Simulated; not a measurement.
Ds I, configuration [Rn] 5f14 6d9 7s1 (a chosen configuration; the ground configuration is not known).

All-electron calculation, scalar-relativistic Kohn-Sham, PW91, spin-polarised, spherical densities, finite nucleus; open shells are filled with parallel spins first (spin-orbit coupling, left out, can overturn this in heavy ions); Fermi nuclear charge, rms radius 6.05 fm (estimated from 0.836 A^(1/3) + 0.57 fm). Program: a radial shooting solver on a logarithmic mesh with Libxc functionals.

Energy parts (hartree):
| part | energy |
|---|---|
| total | -44677.2940 |
| kinetic | 58208.5558 |
| electron-nucleus | -118248.5779 |
| Hartree | 16024.9279 |
| exchange-correlation | -662.1998 |

Orbitals (lengths in bohr, moments of r in powers of bohr; r(max) is where P^2 peaks; r(90%) holds 90 % of the orbital's charge):
[
 {"orbital": "1s up", "occ.": "1", "eigenvalue (hartree)": "-6722.542", "r(90%)": "0.0193", "r(max)": "0.005536"},
 {"orbital": "1s down", "occ.": "1", "eigenvalue (hartree)": "-6722.542", "r(90%)": "0.0193", "r(max)": "0.005536"},
 {"orbital": "2s up", "occ.": "1", "eigenvalue (hartree)": "-1356.072", "r(90%)": "0.0674", "r(max)": "0.03555"},
 {"orbital": "2s down", "occ.": "1", "eigenvalue (hartree)": "-1356.070", "r(90%)": "0.0674", "r(max)": "0.03555"},
 {"orbital": "2p up", "occ.": "3", "eigenvalue (hartree)": "-1032.318", "r(90%)": "0.0700", "r(max)": "0.03264"},
 {"orbital": "2p down", "occ.": "3", "eigenvalue (hartree)": "-1032.317", "r(90%)": "0.0700", "r(max)": "0.03264"},
 {"orbital": "3s up", "occ.": "1", "eigenvalue (hartree)": "-361.3484", "r(90%)": "0.164", "r(max)": "0.1026"},
 {"orbital": "3s down", "occ.": "1", "eigenvalue (hartree)": "-361.3478", "r(90%)": "0.164", "r(max)": "0.1026"},
 {"orbital": "3p up", "occ.": "3", "eigenvalue (hartree)": "-274.7284", "r(90%)": "0.180", "r(max)": "0.1106"},
 {"orbital": "3p down", "occ.": "3", "eigenvalue (hartree)": "-274.7277", "r(90%)": "0.180", "r(max)": "0.1106"},
 {"orbital": "3d up", "occ.": "5", "eigenvalue (hartree)": "-219.9969", "r(90%)": "0.171", "r(max)": "0.09151"},
 {"orbital": "3d down", "occ.": "5", "eigenvalue (hartree)": "-219.9960", "r(90%)": "0.171", "r(max)": "0.09151"},
 {"orbital": "4s up", "occ.": "1", "eigenvalue (hartree)": "-101.8829", "r(90%)": "0.339", "r(max)": "0.2274"},
 {"orbital": "4s down", "occ.": "1", "eigenvalue (hartree)": "-101.8817", "r(90%)": "0.339", "r(max)": "0.2274"},
 {"orbital": "4p up", "occ.": "3", "eigenvalue (hartree)": "-73.83143", "r(90%)": "0.381", "r(max)": "0.2531"},
 {"orbital": "4p down", "occ.": "3", "eigenvalue (hartree)": "-73.83025", "r(90%)": "0.381", "r(max)": "0.2531"},
 {"orbital": "4d up", "occ.": "5", "eigenvalue (hartree)": "-52.99587", "r(90%)": "0.402", "r(max)": "0.2558"},
 {"orbital": "4d down", "occ.": "5", "eigenvalue (hartree)": "-52.99450", "r(90%)": "0.402", "r(max)": "0.2558"},
 {"orbital": "4f up", "occ.": "7", "eigenvalue (hartree)": "-33.35248", "r(90%)": "0.396", "r(max)": "0.2159"},
 {"orbital": "4f down", "occ.": "7", "eigenvalue (hartree)": "-33.35118", "r(90%)": "0.396", "r(max)": "0.2159"},
 {"orbital": "5s up", "occ.": "1", "eigenvalue (hartree)": "-25.71499", "r(90%)": "0.661", "r(max)": "0.4545"},
 {"orbital": "5s down", "occ.": "1", "eigenvalue (hartree)": "-25.71239", "r(90%)": "0.661", "r(max)": "0.4545"},
 {"orbital": "5p up", "occ.": "3", "eigenvalue (hartree)": "-16.43732", "r(90%)": "0.767", "r(max)": "0.5186"},
 {"orbital": "5p down", "occ.": "3", "eigenvalue (hartree)": "-16.43487", "r(90%)": "0.767", "r(max)": "0.5186"},
 {"orbital": "5d up", "occ.": "5", "eigenvalue (hartree)": "-8.92872", "r(90%)": "0.885", "r(max)": "0.5714"},
 {"orbital": "5d down", "occ.": "5", "eigenvalue (hartree)": "-8.92603", "r(90%)": "0.884", "r(max)": "0.5714"},
 {"orbital": "6s up", "occ.": "1", "eigenvalue (hartree)": "-4.34446", "r(90%)": "1.37", "r(max)": "0.9109"},
 {"orbital": "6s down", "occ.": "1", "eigenvalue (hartree)": "-4.33526", "r(90%)": "1.37", "r(max)": "0.9105"},
 {"orbital": "5f up", "occ.": "7", "eigenvalue (hartree)": "-2.04986", "r(90%)": "1.14", "r(max)": "0.6395"},
 {"orbital": "5f down", "occ.": "7", "eigenvalue (hartree)": "-2.04502", "r(90%)": "1.14", "r(max)": "0.6394"},
 {"orbital": "6p up", "occ.": "3", "eigenvalue (hartree)": "-1.94602", "r(90%)": "1.76", "r(max)": "1.109"},
 {"orbital": "6p down", "occ.": "3", "eigenvalue (hartree)": "-1.92789", "r(90%)": "1.76", "r(max)": "1.108"},
 {"orbital": "7s up", "occ.": "1", "eigenvalue (hartree)": "-0.31154", "r(90%)": "3.88", "r(max)": "2.222"},
 {"orbital": "7s down", "occ.": "0", "eigenvalue (hartree)": "-0.27422", "r(90%)": "3.98", "r(max)": "2.223"},
 {"orbital": "6d up", "occ.": "5", "eigenvalue (hartree)": "-0.22636", "r(90%)": "3.02", "r(max)": "1.498"},
 {"orbital": "6d down", "occ.": "4", "eigenvalue (hartree)": "-0.19332", "r(90%)": "3.03", "r(max)": "1.489"}
]

The highest occupied level is 6d down at -5.260 eV. The configuration is held as typed, so some empty levels lie below it. Summed over all electrons, <r^2> = 79.51 bohr^2, which gives a Langevin (diamagnetic) susceptibility term of -63 x 10^-6 cm^3/mol. The spin density at the nucleus is 1224 e/bohr^3 (1s 4, 2s -1, 3s 1, 4s 1, 5s 1, 6s -31, 7s 1250). The density falls to 0.001 e/bohr^3 at r = 4.42 bohr. The electron density at the nucleus is 3.363e+07 e/bohr^3 (large components only).

Time and hardware: the calculation behind this took 0.41 s on one thread (processor not recorded).
